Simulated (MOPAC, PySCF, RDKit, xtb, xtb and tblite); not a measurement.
Torsional profile of SMILES COc1cccc(C(C)C)c1. Scanned: dihedral C6–C7–C8–C9; all other coordinates were relaxed at GFN2-xTB.

Geometry of the scan point at -105° (Å):
```
25

C      3.8356     0.5803     0.9267
O      2.4506     0.7575     1.0880
C      1.6072     0.0783     0.2562
C      2.0090    -0.7837    -0.7569
C      1.0463    -1.4148    -1.5258
C     -0.3013    -1.2020    -1.3057
C     -0.7169    -0.3378    -0.2990
C     -2.1711    -0.0427    -0.0094
C     -2.5153     1.3545    -0.5377
C     -3.1404    -1.0761    -0.5761
C      0.2479     0.2876     0.4746
H      4.1297    -0.4626     1.0857
H      4.1711     0.9048    -0.0640
H      4.3039     1.2048     1.6862
H      3.0525    -0.9726    -0.9535
H      1.3598    -2.0877    -2.3111
H     -1.0212    -1.7092    -1.9269
H     -2.2901    -0.0285     1.0810
H     -1.8619     2.1034    -0.0980
H     -2.3933     1.3862    -1.6186
H     -3.5460     1.6072    -0.2981
H     -4.1459    -0.8737    -0.2126
H     -3.1627    -1.0359    -1.6626
H     -2.8592    -2.0797    -0.2651
H     -0.0360     0.9546     1.2748
```

Levels: GFN2-xTB (xtb and tblite); MMFF94 // GFN2-xTB (RDKit); UFF // GFN2-xTB (RDKit); PM7, restricted, heats of formation // GFN2-xTB (MOPAC); PM6, restricted, heats of formation // GFN2-xTB (MOPAC); GFN1-xTB // GFN2-xTB (xtb); RKS-B3LYP/6-31G* = restricted B3LYP/6-31G*, spherical d, density fitting // GFN2-xTB in PySCF 2.14.0; RMP2/3-21G = restricted MP2 (frozen core)/3-21G // GFN2-xTB run with PySCF 2.14.0.

Least-squares fit of E(φ) = a0 + Σ (a_n cos nφ + b_n sin nφ), n = 1 to 4, to the 24 scan points, in kJ/mol above the lowest point of each profile (levels whose profile four harmonics don't fit are not listed):

```json
[
 {"method": "GFN2-xTB", "a0": "4.66", "a1": "0.11", "b1": "-0.19", "a2": "2.94", "b2": "4.50", "a3": "0.08", "b3": "-0.01", "a4": "-0.57", "b4": "1.26", "rms of fit": "0.41"},
 {"method": "MMFF94", "a0": "5.96", "a1": "-0.08", "b1": "0.11", "a2": "3.79", "b2": "5.51", "a3": "-0.29", "b3": "0.01", "a4": "-0.46", "b4": "1.19", "rms of fit": "0.44"},
 {"method": "UFF", "a0": "13.39", "a1": "-0.09", "b1": "0.10", "a2": "8.25", "b2": "12.20", "a3": "-0.63", "b3": "0.04", "a4": "-1.00", "b4": "2.40", "rms of fit": "0.99"},
 {"method": "PM7", "a0": "3.77", "a1": "0.14", "b1": "-0.25", "a2": "2.09", "b2": "3.36", "a3": "0.09", "b3": "-0.01", "a4": "-0.29", "b4": "0.55", "rms of fit": "0.19"},
 {"method": "PM6", "a0": "3.31", "a1": "0.06", "b1": "-0.12", "a2": "2.00", "b2": "2.95", "a3": "0.07", "b3": "-0.01", "a4": "-0.12", "b4": "0.37", "rms of fit": "0.10"},
 {"method": "GFN1-xTB", "a0": "4.43", "a1": "0.07", "b1": "-0.13", "a2": "2.66", "b2": "4.03", "a3": "0.07", "b3": "-0.01", "a4": "-0.33", "b4": "0.77", "rms of fit": "0.28"},
 {"method": "RKS-B3LYP/6-31G*", "a0": "4.20", "a1": "0.08", "b1": "-0.16", "a2": "2.68", "b2": "3.72", "a3": "0.20", "b3": "-0.02", "a4": "-0.39", "b4": "1.14", "rms of fit": "0.53"},
 {"method": "RMP2/3-21G", "a0": "5.07", "a1": "0.21", "b1": "-0.38", "a2": "3.08", "b2": "4.70", "a3": "0.32", "b3": "-0.03", "a4": "-0.52", "b4": "1.09", "rms of fit": "0.49"}
]
```
